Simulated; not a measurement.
These are the program with PBE-D3(BJ)/def2-SVP values and carry that method's errors. All species are isolated molecules in the gas phase.

Reference species: Ge29H36 nanodot (neutral, multiplicity 1).

```
Quantity                                  Result
--------------------------------------  --------
HOMO–LUMO gap                            3.89 eV
HOMO                                    -5.92 eV
vertical ionisation energy (Delta-SCF)   7.21 eV
LUMO                                    -2.03 eV
```

Changed species: Ge26H32 nanodot.

Question: What does the change do to the HOMO–LUMO gap, HOMO, vertical ionisation energy (Delta-SCF) and LUMO?

Answer: the HOMO–LUMO gap goes up by 0.04 eV, to 3.93 eV; the HOMO rises by 0.04 eV, to -5.88 eV; the vertical ionisation energy (Delta-SCF) falls by 0.03 eV, to 7.18 eV; the LUMO rises by 0.08 eV, to -1.95 eV.
